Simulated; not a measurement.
All-electron atom: neutral hassium in [Rn] 5f13.5 6d6.5 7s2 (fractional occupations, a model configuration). All-electron calculation, scalar-relativistic Kohn-Sham, PBE, spin-unpolarised, spherical densities, point nucleus. Program: a radial shooting solver on a logarithmic mesh with Libxc functionals.

Normalised radial functions P(r) = r R(r), r in bohr:

r              5p       5d       6d
0.000869   0.0093   0.0000   0.0000
0.00102    0.0119   0.0001   0.0000
0.001187   0.0150   0.0001   0.0000
0.001393   0.0191   0.0002   0.0000
0.001635   0.0244   0.0002   0.0001
0.001903   0.0306   0.0004   0.0001
0.002233   0.0389   0.0005   0.0002
0.0026     0.0487   0.0008   0.0002
0.003051   0.0616   0.0012   0.0004
0.003552   0.0768   0.0018   0.0005
0.004168   0.0964   0.0027   0.0008
0.004892   0.1205   0.0041   0.0012
0.005695   0.1480   0.0060   0.0018
0.006683   0.1824   0.0090   0.0026
0.00778    0.2205   0.0131   0.0038
0.00913    0.2663   0.0195   0.0057
0.01063    0.3142   0.0281   0.0082
0.01247    0.3676   0.0411   0.0120
0.01464    0.4204   0.0595   0.0174
0.01704    0.4652   0.0836   0.0244
0.02       0.4992   0.1180   0.0345
0.02328    0.5099   0.1611   0.0471
0.02732    0.4873   0.2192   0.0640
0.0318     0.4231   0.2868   0.0837
0.03732    0.3017   0.3696   0.1078
0.0438     0.1234   0.4589   0.1336
0.05099   -0.0895   0.5400   0.1570
0.05983   -0.3328   0.6053   0.1756
0.06965   -0.5408   0.6273   0.1813
0.08174   -0.6768   0.5834   0.1674
0.09516   -0.6714   0.4574   0.1293
0.1117    -0.4849   0.2273   0.0608
0.131     -0.1211  -0.0862  -0.0315
0.1526     0.3192  -0.4150  -0.1267
0.179      0.7462  -0.7130  -0.2101
0.2084     0.9647  -0.8608  -0.2461
0.2446     0.8704  -0.7935  -0.2147
0.2847     0.4487  -0.4913  -0.1134
0.3341    -0.2376   0.0293   0.0489
0.3921    -0.9553   0.6312   0.2213
0.4565    -1.4498   1.1277   0.3385
0.5357    -1.6310   1.4355   0.3622
0.6236    -1.4830   1.4706   0.2698
0.7318    -1.1167   1.2759   0.0690
0.852     -0.7241   0.9681  -0.1755
0.9998    -0.3863   0.6278  -0.4308
1.173     -0.1713   0.3511  -0.6324
1.366     -0.0657   0.1749  -0.7460
1.603     -0.0193   0.0713  -0.7781
1.866     -0.0048   0.0256  -0.7383
2.19      -0.0008   0.0071  -0.6460
2.549     -0.0001   0.0017  -0.5334
2.992     0.0000   0.0003  -0.4088
3.511     0.0000   0.0000  -0.2930
4.087     0.0000   0.0000  -0.2003
4.796     0.0000   0.0000  -0.1252
5.583     0.0000   0.0000  -0.0743
6.552     0.0000   0.0000  -0.0391
7.628     0.0000   0.0000  -0.0190
8.951     0.0000   0.0000  -0.0078

5p: eigenvalue -412.95 eV, 3 radial nodes at r = 0.0480, 0.137, 0.317 bohr, <r> = 0.560 bohr, 90 % of the charge inside 0.793 bohr. 5d: eigenvalue -221.55 eV, 2 radial nodes at r = 0.126, 0.331 bohr, <r> = 0.636 bohr, 90 % of the charge inside 0.918 bohr. 6d: eigenvalue -5.540 eV, 3 radial nodes at r = 0.124, 0.319, 0.765 bohr, <r> = 2.04 bohr, 90 % of the charge inside 3.18 bohr.

The calculation behind this took 0.21 s of wall time on one thread (processor not recorded).
